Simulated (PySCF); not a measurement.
PySCF input file for O3Se, SMILES O=[Se+2]([O-])[O-], PBE/def2-TZVPD. Geometry: B3LYP-D3(BJ)/def2-SVP.

```python
import numpy as np
from pyscf import gto, scf, dft, lo
from pyscf.data import radii
from pyscf.prop.polarizability import rks as pol

mol = gto.M(
    atom='''
    Se    0.00000000   -0.00000000    0.00000000
    O     1.60658113   -0.00000000    0.00000000
    O    -0.80329056    1.39134008    0.00000000
    O    -0.80329057   -1.39134008    0.00000000
    ''',
    basis='def2-TZVPD',
    charge=0,
    spin=0,
    symmetry=True,
    max_memory=1600,
    verbose=4,
)
mf = dft.RKS(mol, xc='pbe').density_fit(auxbasis='def2-universal-jkfit')
mf.grids.level = 3
mf.conv_tol = 1e-10
mf.max_cycle = 100
mf.kernel()
mf.analyze()

# [left out here: the lines that compute and print the populations, bond orders and multipoles]
```

Log of the run:

```
PySCF version 2.14.0

[INPUT] verbose = 4
[INPUT] num. atoms = 4
[INPUT] num. electrons = 58
[INPUT] charge = 0
[INPUT] spin (= nelec alpha-beta = 2S) = 0
[INPUT] symmetry True subgroup None
[INPUT] Mole.unit = angstrom
[INPUT] Symbol           X                Y                Z      unit          X                Y                Z       unit  Magmom
[INPUT]  1 Se     0.000000000000   0.000000000000   0.000000000000 AA    0.000000000000   0.000000000000   0.000000000000 Bohr   0.0
[INPUT]  2 O      1.606581130000   0.000000000000   0.000000000000 AA    3.035998332594   0.000000000000   0.000000000000 Bohr   0.0
[INPUT]  3 O     -0.803290560000   1.391340080000   0.000000000000 AA   -1.517999156848   2.629251697330   0.000000000000 Bohr   0.0
[INPUT]  4 O     -0.803290570000  -1.391340080000   0.000000000000 AA   -1.517999175746  -2.629251697330   0.000000000000 Bohr   0.0

nuclear repulsion = 305.287140315412
point group symmetry = D3h, use subgroup C2v
symmetry origin: [-3.06268421e-17  0.00000000e+00  0.00000000e+00]
symmetry axis x: [0. 1. 0.]
symmetry axis y: [0. 0. 1.]
symmetry axis z: [1. 0. 0.]
num. orbitals of irrep A1 = 70
num. orbitals of irrep A2 = 23
num. orbitals of irrep B1 = 49
num. orbitals of irrep B2 = 35
number of shells = 61
number of NR pGTOs = 277
number of NR cGTOs = 177
basis = def2-TZVPD
ecp = {}


******** <class 'pyscf.df.df_jk.DFSymAdaptedRKS'> ********
method = DFSymAdaptedRKS
initial guess = minao
damping factor = 0
level_shift factor = 0
DIIS = <class 'pyscf.scf.diis.CDIIS'>
diis_start_cycle = 1
diis_space = 8
diis_damp = 0
SCF conv_tol = 1e-10
SCF conv_tol_grad = None
SCF max_cycles = 100
direct_scf = False
XC library pyscf.dft.libxc version 7.1.2
    S. Lehtola, C. Steigemann, M. J. T. Oliveira, and M. A. L. Marques,  SoftwareX 7, 1–5 (2018)
XC functionals = pbe
    J. P. Perdew, K. Burke, and M. Ernzerhof,  Phys. Rev. Lett. 77, 3865 (1996)
    J. P. Perdew, K. Burke, and M. Ernzerhof,  Phys. Rev. Lett. 78, 1396 (1997)
[...]
MO #103 (A2 #12), energy= 1.60061679308172 occ= 0
MO #104 (A1 #43), energy= 1.62328227472932 occ= 0
MO #105 (A2 #13), energy= 1.68042974931706 occ= 0
MO #106 (B2 #22), energy= 1.68043050200967 occ= 0
MO #107 (A1 #44), energy= 1.69869018802169 occ= 0
MO #108 (B1 #29), energy= 1.69869034412858 occ= 0
MO #109 (A1 #45), energy= 1.91209449494006 occ= 0
MO #110 (A1 #46), energy= 1.92525335668847 occ= 0
MO #111 (B1 #30), energy= 1.92525384578155 occ= 0
MO #112 (B2 #23), energy= 1.97949399174818 occ= 0
MO #113 (B1 #31), energy= 1.995507290846 occ= 0
MO #114 (A1 #47), energy= 1.99550738164325 occ= 0
MO #115 (B2 #24), energy= 2.01858428759212 occ= 0
MO #116 (A2 #14), energy= 2.01858512891234 occ= 0
MO #117 (B1 #32), energy= 2.20934722815374 occ= 0
MO #118 (A1 #48), energy= 2.25959632006207 occ= 0
MO #119 (B1 #33), energy= 2.25959746491375 occ= 0
MO #120 (A1 #49), energy= 2.35538308145181 occ= 0
MO #121 (B2 #25), energy= 2.62018432033103 occ= 0
MO #122 (A2 #15), energy= 2.6671079513824 occ= 0
MO #123 (B2 #26), energy= 2.66710908272734 occ= 0
MO #124 (B1 #34), energy= 2.71056313655632 occ= 0
MO #125 (A1 #50), energy= 2.7105659503008 occ= 0
MO #126 (A1 #51), energy= 2.96168946188011 occ= 0
MO #127 (B1 #35), energy= 2.96169340740778 occ= 0
MO #128 (B1 #36), energy= 3.00321918902873 occ= 0
MO #129 (A1 #52), energy= 3.03517729575034 occ= 0
MO #130 (A1 #53), energy= 3.22643874624735 occ= 0
MO #131 (A1 #54), energy= 3.40640326833628 occ= 0
MO #132 (A2 #16), energy= 3.50878516733649 occ= 0
MO #133 (B2 #27), energy= 3.50878789788374 occ= 0
MO #134 (B1 #37), energy= 3.62975851068332 occ= 0
MO #135 (A1 #55), energy= 3.62975928998317 occ= 0
MO #136 (B1 #38), energy= 3.86903289510305 occ= 0
MO #137 (A1 #56), energy= 3.86903369175996 occ= 0
MO #138 (A2 #17), energy= 4.91297924007237 occ= 0
MO #139 (A2 #18), energy= 4.95730076754296 occ= 0
MO #140 (B2 #28), energy= 4.95730235963744 occ= 0
MO #141 (B1 #39), energy= 4.95914539864643 occ= 0
MO #142 (A1 #57), energy= 4.95915497932972 occ= 0
MO #143 (B1 #40), energy= 4.9592595470669 occ= 0
MO #144 (B2 #29), energy= 4.96173498274173 occ= 0
MO #145 (A1 #58), energy= 5.0012423624489 occ= 0
MO #146 (B1 #41), energy= 5.00308445660522 occ= 0
MO #147 (A1 #59), energy= 5.00308615094398 occ= 0
MO #148 (B2 #30), energy= 5.02236293782026 occ= 0
MO #149 (A2 #19), energy= 5.0223671126638 occ= 0
MO #150 (B2 #31), energy= 5.14293138977074 occ= 0
MO #151 (A1 #60), energy= 5.22100229481768 occ= 0
MO #152 (B1 #42), energy= 5.24213703848192 occ= 0
MO #153 (A1 #61), energy= 5.24214105711798 occ= 0
MO #154 (B2 #32), energy= 5.25959334508669 occ= 0
MO #155 (A2 #20), energy= 5.25959721060495 occ= 0
MO #156 (A1 #62), energy= 5.35040956590952 occ= 0
MO #157 (B1 #43), energy= 5.35041121207974 occ= 0
MO #158 (B1 #44), energy= 5.53434097411159 occ= 0
MO #159 (A2 #21), energy= 6.17516189288445 occ= 0
MO #160 (A1 #63), energy= 6.20751037761767 occ= 0
MO #161 (B1 #45), energy= 6.20752016794886 occ= 0
MO #162 (B2 #33), energy= 6.22124190352577 occ= 0
MO #163 (A2 #22), energy= 6.22124976339532 occ= 0
MO #164 (A1 #64), energy= 6.24326882920781 occ= 0
MO #165 (B2 #34), energy= 6.35560707283479 occ= 0
MO #166 (B2 #35), energy= 6.41022433638698 occ= 0
MO #167 (A2 #23), energy= 6.41022789774824 occ= 0
MO #168 (B1 #46), energy= 6.44845545169964 occ= 0
MO #169 (A1 #65), energy= 6.44845713539708 occ= 0
MO #170 (B1 #47), energy= 6.64319399463123 occ= 0
MO #171 (A1 #66), energy= 6.65339217175354 occ= 0
MO #172 (A1 #67), energy= 6.83577292259799 occ= 0
MO #173 (B1 #48), energy= 6.835774283711 occ= 0
MO #174 (A1 #68), energy= 8.30502113223948 occ= 0
MO #175 (A1 #69), energy= 43.1746609976081 occ= 0
MO #176 (B1 #49), energy= 43.1746654232583 occ= 0
MO #177 (A1 #70), energy= 43.288387660892 occ= 0
 ** Mulliken pop on meta-lowdin orthogonal AOs  **
 ** Mulliken pop  **
pop of  0 Se 1s           1.99997
pop of  0 Se 2s           1.99957
pop of  0 Se 3s           1.99860
pop of  0 Se 4s           1.24469
pop of  0 Se 5s           0.00985
pop of  0 Se 6s           0.00100
pop of  0 Se 7s           0.00135
pop of  0 Se 2px          1.99998
pop of  0 Se 2py          1.99998
pop of  0 Se 2pz          1.99998
pop of  0 Se 3px          1.99974
pop of  0 Se 3py          1.99974
pop of  0 Se 3pz          1.99973
pop of  0 Se 4px          0.76551
pop of  0 Se 4py          0.76551
pop of  0 Se 4pz          1.06324
pop of  0 Se 5px          0.01855
pop of  0 Se 5py          0.01855
pop of  0 Se 5pz          0.01492
pop of  0 Se 6px          0.00777
pop of  0 Se 6py          0.00777
pop of  0 Se 6pz          0.00057
pop of  0 Se 7px          0.00034
pop of  0 Se 7py          0.00034
pop of  0 Se 7pz          0.00018
pop of  0 Se 3dxy         1.99975
pop of  0 Se 3dyz         1.99985
pop of  0 Se 3dz^2        1.99958
pop of  0 Se 3dxz         1.99985
pop of  0 Se 3dx2-y2      1.99975
pop of  0 Se 4dxy         0.01880
pop of  0 Se 4dyz         0.02616
pop of  0 Se 4dz^2        0.00248
pop of  0 Se 4dxz         0.02616
pop of  0 Se 4dx2-y2      0.01880
pop of  0 Se 5dxy         0.00346
pop of  0 Se 5dyz         0.00074
pop of  0 Se 5dz^2        0.00018
pop of  0 Se 5dxz         0.00074
pop of  0 Se 5dx2-y2      0.00346
pop of  0 Se 6dxy         0.00070
pop of  0 Se 6dyz         0.00001
pop of  0 Se 6dz^2        0.00007
pop of  0 Se 6dxz         0.00001
pop of  0 Se 6dx2-y2      0.00070
pop of  0 Se 7dxy         0.00001
pop of  0 Se 7dyz         0.00001
pop of  0 Se 7dz^2        0.00004
pop of  0 Se 7dxz         0.00001
pop of  0 Se 7dx2-y2      0.00001
pop of  0 Se 4f-3         0.00631
pop of  0 Se 4f-2         0.00123
pop of  0 Se 4f-1         0.00099
pop of  0 Se 4f+0         0.00127
pop of  0 Se 4f+1         0.00099
pop of  0 Se 4f+2         0.00123
pop of  0 Se 4f+3         0.00160
pop of  1 O 1s            1.99993
pop of  1 O 2s            1.85437
pop of  1 O 3s            0.00663
pop of  1 O 4s            0.00141
pop of  1 O 5s            0.00034
pop of  1 O 6s            0.00022
pop of  1 O 2px           1.32083
pop of  1 O 2py           1.81869
pop of  1 O 2pz           1.60490
pop of  1 O 3px           0.00107
pop of  1 O 3py           0.00514
pop of  1 O 3pz           0.00560
pop of  1 O 4px           0.00156
pop of  1 O 4py           0.00130
pop of  1 O 4pz           0.00123
pop of  1 O 5px           0.00126
pop of  1 O 5py           0.00073
pop of  1 O 5pz           0.00102
pop of  1 O 3dxy          0.00555
pop of  1 O 3dyz          0.00013
pop of  1 O 3dz^2         0.00225
pop of  1 O 3dxz          0.00607
pop of  1 O 3dx2-y2       0.00764
pop of  1 O 4dxy          0.00107
pop of  1 O 4dyz          0.00030
pop of  1 O 4dz^2         0.00062
pop of  1 O 4dxz          0.00118
pop of  1 O 4dx2-y2       0.00152
pop of  1 O 5dxy          0.00072
pop of  1 O 5dyz          0.00041
pop of  1 O 5dz^2         0.00043
pop of  1 O 5dxz          0.00021
pop of  1 O 5dx2-y2       0.00037
pop of  1 O 4f-3          0.00031
pop of  1 O 4f-2          0.00001
pop of  1 O 4f-1          0.00001
pop of  1 O 4f+0          0.00010
pop of  1 O 4f+1          0.00017
pop of  1 O 4f+2          0.00022
pop of  1 O 4f+3          0.00037
pop of  2 O 1s            1.99993
pop of  2 O 2s            1.85437
pop of  2 O 3s            0.00663
pop of  2 O 4s            0.00141
pop of  2 O 5s            0.00034
pop of  2 O 6s            0.00022
pop of  2 O 2px           1.69423
pop of  2 O 2py           1.44530
pop of  2 O 2pz           1.60489
pop of  2 O 3px           0.00412
pop of  2 O 3py           0.00209
pop of  2 O 3pz           0.00560
pop of  2 O 4px           0.00137
pop of  2 O 4py           0.00149
pop of  2 O 4pz           0.00123
pop of  2 O 5px           0.00086
pop of  2 O 5py           0.00112
pop of  2 O 5pz           0.00102
pop of  2 O 3dxy          0.00712
pop of  2 O 3dyz          0.00458
pop of  2 O 3dz^2         0.00225
pop of  2 O 3dxz          0.00161
pop of  2 O 3dx2-y2       0.00607
pop of  2 O 4dxy          0.00141
pop of  2 O 4dyz          0.00096
pop of  2 O 4dz^2         0.00062
pop of  2 O 4dxz          0.00052
pop of  2 O 4dx2-y2       0.00118
pop of  2 O 5dxy          0.00046
pop of  2 O 5dyz          0.00026
pop of  2 O 5dz^2         0.00043
pop of  2 O 5dxz          0.00036
pop of  2 O 5dx2-y2       0.00063
pop of  2 O 4f-3          0.00031
pop of  2 O 4f-2          0.00017
pop of  2 O 4f-1          0.00013
pop of  2 O 4f+0          0.00010
pop of  2 O 4f+1          0.00005
pop of  2 O 4f+2          0.00006
pop of  2 O 4f+3          0.00037
pop of  3 O 1s            1.99993
pop of  3 O 2s            1.85437
pop of  3 O 3s            0.00663
pop of  3 O 4s            0.00141
pop of  3 O 5s            0.00034
pop of  3 O 6s            0.00022
pop of  3 O 2px           1.69423
pop of  3 O 2py           1.44530
pop of  3 O 2pz           1.60489
pop of  3 O 3px           0.00412
pop of  3 O 3py           0.00209
pop of  3 O 3pz           0.00560
pop of  3 O 4px           0.00137
pop of  3 O 4py           0.00149
pop of  3 O 4pz           0.00123
pop of  3 O 5px           0.00086
pop of  3 O 5py           0.00112
pop of  3 O 5pz           0.00102
pop of  3 O 3dxy          0.00712
pop of  3 O 3dyz          0.00458
pop of  3 O 3dz^2         0.00225
pop of  3 O 3dxz          0.00161
pop of  3 O 3dx2-y2       0.00607
pop of  3 O 4dxy          0.00141
pop of  3 O 4dyz          0.00096
pop of  3 O 4dz^2         0.00062
pop of  3 O 4dxz          0.00052
pop of  3 O 4dx2-y2       0.00118
pop of  3 O 5dxy          0.00046
pop of  3 O 5dyz          0.00026
pop of  3 O 5dz^2         0.00043
pop of  3 O 5dxz          0.00036
pop of  3 O 5dx2-y2       0.00063
pop of  3 O 4f-3          0.00031
pop of  3 O 4f-2          0.00017
pop of  3 O 4f-1          0.00013
pop of  3 O 4f+0          0.00010
pop of  3 O 4f+1          0.00005
pop of  3 O 4f+2          0.00006
pop of  3 O 4f+3          0.00037
 [note: PySCF takes these on meta-Lowdin orbitals]
 ** Mulliken atomic charges  **
charge of    0Se =      1.96764
charge of    1O =     -0.65588
charge of    2O =     -0.65588
charge of    3O =     -0.65588
Dipole moment(X, Y, Z, Debye):  0.00001, -0.00000,  0.00000
Mulliken charges [ 1.1189 -0.373  -0.373  -0.373 ] spin [0. 0. 0. 0.]
lowdin charges [ 1.0735 -0.3578 -0.3578 -0.3578] spin [0. 0. 0. 0.]
meta_lowdin charges [ 1.9676 -0.6559 -0.6559 -0.6559] spin [0. 0. 0. 0.]
IAO charges [ 2.045  -0.6817 -0.6817 -0.6817] spin [0. 0. 0. 0.]
bond order Se1-O2: Mayer 1.619, Wiberg (Lowdin) 2.423
bond order Se1-O3: Mayer 1.619, Wiberg (Lowdin) 2.423
bond order O2-O3: Mayer 0.180, Wiberg (Lowdin) 0.464
bond order Se1-O4: Mayer 1.619, Wiberg (Lowdin) 2.423
bond order O2-O4: Mayer 0.180, Wiberg (Lowdin) 0.464
bond order O3-O4: Mayer 0.180, Wiberg (Lowdin) 0.464
dipole / D [ 0. -0.  0.] traceless quadrupole (Buckingham) / D A [[-3.4815 -0.      0.    ]
 [-0.     -3.4815 -0.    ]
 [ 0.     -0.      6.963 ]]
ESP charges [ 1.041  -0.3465 -0.3473 -0.3473]
Isotropic polarizability 38.3630979572
Polarizability anisotropy 18.3714136123
```

The run converged.
